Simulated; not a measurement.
C₁₅H₁₅Br₃CrN₃⁻, that is fac-CrBr3(py)3 with one electron more. Total charge -1; quintet. Geometry PBE-D4/def2-SVP, that of the neutral quartet; atoms count from 1.

| atom | x (Å) | y (Å) | z (Å) |
| --- | --- | --- | --- |
| Cr1 | 0.689 | -1.094 | 1.297 |
| Br2 | -0.244 | -1.376 | 3.532 |
| N3 | 1.372 | -0.689 | -0.695 |
| C4 | 0.732 | 0.180 | -1.506 |
| C5 | 1.174 | 0.471 | -2.801 |
| C6 | 2.330 | -0.165 | -3.275 |
| C7 | 2.992 | -1.070 | -2.434 |
| C8 | 2.485 | -1.309 | -1.150 |
| H9 | -0.171 | 0.657 | -1.095 |
| H10 | 0.615 | 1.188 | -3.419 |
| H11 | 2.710 | 0.042 | -4.288 |
| H12 | 3.901 | -1.595 | -2.759 |
| H13 | 2.961 | -2.007 | -0.445 |
| Br14 | 0.987 | -3.485 | 0.882 |
| N15 | 0.493 | 1.069 | 1.497 |
| C16 | -0.529 | 1.650 | 2.160 |
| C17 | -0.643 | 3.037 | 2.313 |
| C18 | 0.349 | 3.865 | 1.772 |
| C19 | 1.426 | 3.263 | 1.106 |
| C20 | 1.463 | 1.869 | 0.996 |
| H21 | -1.245 | 0.962 | 2.631 |
| H22 | -1.498 | 3.451 | 2.868 |
| H23 | 0.294 | 4.958 | 1.882 |
| H24 | 2.246 | 3.859 | 0.683 |
| H25 | 2.317 | 1.355 | 0.532 |
| Br26 | 2.985 | -0.818 | 2.094 |
| N27 | -1.300 | -1.353 | 0.426 |
| C28 | -1.414 | -1.972 | -0.773 |
| C29 | -2.649 | -2.227 | -1.378 |
| C30 | -3.824 | -1.845 | -0.717 |
| C31 | -3.710 | -1.230 | 0.536 |
| C32 | -2.435 | -1.010 | 1.072 |
| H33 | -0.476 | -2.311 | -1.232 |
| H34 | -2.676 | -2.738 | -2.351 |
| H35 | -4.811 | -2.040 | -1.163 |
| H36 | -4.597 | -0.934 | 1.115 |
| H37 | -2.300 | -0.609 | 2.088 |

Single mean-field runs in def2-TZVP are fitted with def2-universal-jkfit. The highest occupied level of the charge -1 quintet lies above zero (up to 0.37 eV). By energy differences its removal costs 0.81 eV (vertical, to the charge 0 quartet, at PBE0-D4/def2-TZVP); self-interaction error and the lack of diffuse functions both raise the level. At PBE0-D4/def2-TZVP a triplet of charge -1 lies 0.25 eV below the quintet at the same geometry. That triplet is doubtful there (⟨S²⟩ 2.83, where a pure state has 2.00).

(1) Estimate the Mulliken populations of the heavy atoms from the PBE0/def2-TZVP orbitals of the program.

(2) Where does the spin sit?

(3) And the Mayer bond orders between bonded heavy atoms (over 0.3)?

Answers

(1) 
```json
{"atom": "Cr1", "charge (e)": "0.05", "spin (α − β)": "3.39", "d electrons": "4.69"}
{"atom": "Br2", "charge (e)": "-0.38", "spin (α − β)": "-0.05", "d electrons": "–"}
{"atom": "N3", "charge (e)": "-0.17", "spin (α − β)": "0.03", "d electrons": "–"}
{"atom": "C4", "charge (e)": "-0.08", "spin (α − β)": "0.13", "d electrons": "–"}
{"atom": "C5", "charge (e)": "-0.10", "spin (α − β)": "-0.06", "d electrons": "–"}
{"atom": "C6", "charge (e)": "-0.17", "spin (α − β)": "0.20", "d electrons": "–"}
{"atom": "C7", "charge (e)": "-0.12", "spin (α − β)": "0.00", "d electrons": "–"}
{"atom": "C8", "charge (e)": "0.01", "spin (α − β)": "0.06", "d electrons": "–"}
{"atom": "Br14", "charge (e)": "-0.40", "spin (α − β)": "-0.05", "d electrons": "–"}
{"atom": "N15", "charge (e)": "-0.07", "spin (α − β)": "-0.02", "d electrons": "–"}
{"atom": "C16", "charge (e)": "0.00", "spin (α − β)": "0.08", "d electrons": "–"}
{"atom": "C17", "charge (e)": "-0.15", "spin (α − β)": "-0.04", "d electrons": "–"}
{"atom": "C18", "charge (e)": "-0.14", "spin (α − β)": "0.14", "d electrons": "–"}
{"atom": "C19", "charge (e)": "-0.14", "spin (α − β)": "-0.01", "d electrons": "–"}
{"atom": "C20", "charge (e)": "0.01", "spin (α − β)": "0.05", "d electrons": "–"}
{"atom": "Br26", "charge (e)": "-0.40", "spin (α − β)": "-0.06", "d electrons": "–"}
{"atom": "N27", "charge (e)": "-0.09", "spin (α − β)": "0.02", "d electrons": "–"}
{"atom": "C28", "charge (e)": "-0.01", "spin (α − β)": "0.09", "d electrons": "–"}
{"atom": "C29", "charge (e)": "-0.14", "spin (α − β)": "-0.04", "d electrons": "–"}
{"atom": "C30", "charge (e)": "-0.14", "spin (α − β)": "0.16", "d electrons": "–"}
{"atom": "C31", "charge (e)": "-0.17", "spin (α − β)": "-0.01", "d electrons": "–"}
{"atom": "C32", "charge (e)": "-0.01", "spin (α − β)": "0.06", "d electrons": "–"}
```
Mulliken values and Mayer orders depend strongly on the basis.

(2) Summed by element: Cr 3.39, Br -0.15, N 0.03, C 0.80, H -0.07, of 4 unpaired in all. Largest on single atoms: Cr1 3.39, C6 0.20, C30 0.16.

(3) Cr1–Br2 0.95 (2.44 Å); Cr1–N3 0.47 (2.14 Å); Cr1–Br14 0.96 (2.44 Å); Cr1–N15 0.43 (2.18 Å); Cr1–Br26 0.98 (2.45 Å); Cr1–N27 0.46 (2.19 Å); N3–C4 1.24 (1.35 Å); N3–C8 1.30 (1.35 Å); C4–C5 1.47 (1.40 Å); C5–C6 1.38 (1.40 Å); C6–C7 1.33 (1.40 Å); C7–C8 1.48 (1.40 Å); N15–C16 1.33 (1.35 Å); N15–C20 1.30 (1.35 Å); C16–C17 1.48 (1.40 Å); C17–C18 1.41 (1.40 Å); C18–C19 1.37 (1.40 Å); C19–C20 1.48 (1.40 Å); N27–C28 1.27 (1.35 Å); N27–C32 1.32 (1.35 Å); C28–C29 1.48 (1.40 Å); C29–C30 1.38 (1.40 Å); C30–C31 1.38 (1.40 Å); C31–C32 1.51 (1.40 Å).
